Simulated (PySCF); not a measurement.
Compound: C2H11GeNSi.
Numbering: `[CH3:1][CH2:2][NH:3][SiH2:4][GeH3:5]` (hydrogens: H6, H7, H8 on C1; H9, H10 on C2; H11 on N3; H12, H13 on Si4; H14, H15, H16 on Ge5)

Cartesian coordinates in Å at the PBE0-D3(BJ)/def2-SVP level; atoms count from 1:
```
atom  x, y, z in Å
C1    -2.1472   -0.0318    0.5627
C2    -1.0720   -0.3640   -0.4631
N3    -0.2919    0.7678   -0.9167
Si4    1.0768    1.4365   -0.0900
Ge5    2.5813   -0.3112    0.5169
H6    -2.7101   -0.9316    0.8574
H7    -1.7048    0.4064    1.4713
H8    -2.8663    0.6983    0.1576
H9    -0.3804   -1.1122   -0.0362
H10   -1.5324   -0.8602   -1.3358
H11   -0.7976    1.3866   -1.5421
H12    1.7431    2.3873   -1.0323
H13    0.7808    2.2133    1.1658
H14    2.9184   -1.2049   -0.6930
H15    3.8964    0.2867    1.0562
H16    2.0009   -1.2170    1.6227
```

Level: PBE0/def2-SVPD in PySCF, non-relativistic, on one gas-phase PBE0-D3(BJ)/def2-SVP geometry that isn't relaxed in the solvent. The solvent is an IEF-PCM continuum (Bondi radii, 1.10 Å for H, scaled by 1.2). Only the electrostatic response of the medium enters. Spin–orbit coupling is left out although an atom past zinc is present.

Gas phase at PBE0/def2-SVPD: HOMO -6.76 eV, LUMO 0.07 eV, dipole 1.55 D.

**Question.** What does the continuum do to the energy, the frontier levels and the dipole at PBE0/def2-SVPD in cyclohexane and dimethylsulfoxide?

**Answer.** 
```tsv
solvent	ε	E(solvent) − E(gas) (kJ/mol)	polarisation term (kJ/mol)	distortion of the solute (kJ/mol)	HOMO (eV)	LUMO (eV)	dipole (D)
cyclohexane	2.017	-3.31	-3.45	0.14	-6.69	0.15	1.71
dimethylsulfoxide	46.83	-8.82	-9.88	1.06	-6.64	0.20	1.97
```

Polarisation term: ½ Σ q·V over the induced surface charges. Distortion: the rise of the solute's own energy as its density leaves the gas-phase optimum. From cyclohexane to dimethylsulfoxide the lowering changes by a factor 2.67, Onsager's factor (ε − 1)/(2ε + 1) by 2.40 and ε itself by 23.2.

**Question.** Which radius a makes the point-dipole formula ΔE = −[(ε − 1)/(2ε + 1)]·μ²/a³ give the value in dimethylsulfoxide, with the gas-phase dipole?

**Answer.** μ = 0.609 au and |ΔE| = 0.00336 Eh give a = 1.99 Å; the farthest nucleus lies 3.93 Å from the centroid of the nuclei, so such a sphere wouldn't even hold the nuclei. The formula assumes a rigid point dipole at the centre of a sphere.

**Question.** Give the dipole vector in the frame of the coordinates (D, pointing from negative to positive charge), gas and dimethylsulfoxide.

**Answer.** Gas (-1.48, 0.06, -0.45), solvent (-1.90, 0.10, -0.54). Its length changes by +27 % and its direction by 1°.

**Question.** How does the static polarisability (PBE0/def2-SVPD, frozen core, with the continuum's full static response) change?

**Answer.** 
```tsv
medium	isotropic (au)	principal values (au)	⟨r²⟩ of the electrons (bohr²)
gas	96.8	84.9, 96.0, 109.4	1266.4
cyclohexane	109.3	96.8, 109.2, 122.0	1266.3
dimethylsulfoxide	134.4	124.2, 134.5, 144.5	1266.1
```

The isotropic value in dimethylsulfoxide is 1.39 times the gas-phase one; no cavity-field correction is applied. ⟨r²⟩ is taken about the centre of nuclear charge.

The run took about 40 s of CPU time (one thread, shared machine). This is the whole response run at PBE0/def2-SVPD in dimethylsulfoxide, SCF included.
